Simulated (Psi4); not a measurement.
Vertical ionisation from total energies

System: p-xylene (C8H10), singlet, geometry from GFN2-xTB. Level: TPSS/6-31G (Psi4). Sums are taken with unrounded values, so a last digit can differ.

Total energies at one geometry, open shells unrestricted:

| state | E (Eh) |
|---|---|
| charge +0, multiplicity 1 | -310.87049 |
| charge +1, multiplicity 2 | -310.57048 |
| charge +0, multiplicity 3 | -310.71015 |

Work out the vertical ionisation energy, the singlet-triplet gap.

IP = E(+1) - E(0) = 0.30001 Eh × 27.2114 eV/Eh = 8.16 eV. The triplet lies 0.16035 Eh = 4.36 eV above the singlet. All are values of this method in this basis, for the states on which the SCF converged; none is measured.
